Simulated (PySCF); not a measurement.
One formula, C5H11Al, several structures.

PySCF, CAM-B3LYP/def2-SVPD, density fitting, gas phase; each molecule at its own PBE0-D3(BJ)/def2-SVP geometry, one conformer. Singlet excitations by full TDDFT with frozen cores, triplets by Tamm–Dancoff TDDFT and ionisation energies by ΔSCF, from the lowest of the holes tried. 

Torsions of the conformers computed, which needn't be the lowest (atom-mapped SMILES):
- `[CH2:1]=[CH:2][AlH:3][CH:4]([CH3:5])[CH3:6]`: C1–C2–Al3–C4 180°, C2–Al3–C4–C5 -172°
- `[CH2:1]=[CH:2][CH2:3][AlH:4][CH2:5][CH3:6]`: C1–C2–C3–Al4 -58°, C2–C3–Al4–C5 -82°, C3–Al4–C5–C6 145°
- `[CH3:1][CH2:2][AlH:3][CH:4]1[CH2:5][CH2:6]1`: C1–C2–Al3–C4 -164°, C2–Al3–C4–C5 -142°

The conformers of `C[C@H]1C[CH2][AlH][CH2]1`, `[AlH2][CH]1CCCC1` and `[CH3][Al]1[CH2]CC[CH2]1` aren't listed.

Reference: `C=[CH][AlH][CH](C)C`, with HOMO energy -8.41 eV, LUMO energy -0.39 eV, lowest singlet excitation 4.64 eV, lowest triplet excitation 3.98 eV, mean polarisability 90.1 au and vertical ionisation energy 9.09 eV.

Changes against it:

| molecule | Δ electronic energy (kcal/mol) | Δ HOMO energy (eV) | Δ LUMO energy (eV) | Δ lowest singlet excitation (eV) | Δ lowest triplet excitation (eV) | Δ mean polarisability (au) | Δ vertical ionisation energy (eV) |
| --- | --- | --- | --- | --- | --- | --- | --- |
| C[CH2][AlH][CH]1CC1 | +1.3 | -0.13 | +0.44 | +0.48 | +0.88 | -3.9 | +0.13 |
| C[C@H]1C[CH2][AlH][CH2]1 | -18.6 | +0.05 | +0.33 | +0.12 | +0.51 | -4.6 | -0.01 |
| [AlH2][CH]1CCCC1 | -8.9 | -0.03 | -0.02 | -0.07 | +0.29 | -4.9 | +0.04 |
| [CH3][Al]1[CH2]CC[CH2]1 | -25.8 | +0.28 | +0.80 | +0.35 | +0.72 | -6.0 | -0.24 |

Rows whose labels were lost:

```
row  Δ electronic energy (kcal/mol)  Δ HOMO energy (eV)  Δ LUMO energy (eV)  Δ lowest singlet excitation (eV)  Δ lowest triplet excitation (eV)  Δ mean polarisability (au)  Δ vertical ionisation energy (eV)
  P                            +9.6               +0.07               -0.08                             -0.16                             +0.21                        -3.5                              -0.11
  Q                            -3.8               +0.44               +0.74                             +0.63                             -0.29                        -0.5                              -0.44
```

Which row belongs to which of `C[C]1([AlH2])CCC1` and `C=C[CH2][AlH][CH2]C`?

P = `C[C]1([AlH2])CCC1` and Q = `C=C[CH2][AlH][CH2]C`. P and Q are told apart most clearly by the electronic energy (+9.6 against -3.8 kcal/mol).

Run times: 7 timed runs behind this (TDDFT CAM-B3LYP/def2-SVPD; inputs of 17 atoms) needed 2.8 to 13 min of wall time each (median 8 min), on one thread of Intel Xeon at 2.5 GHz (where recorded). Some hosts were shared, so the times are rough.
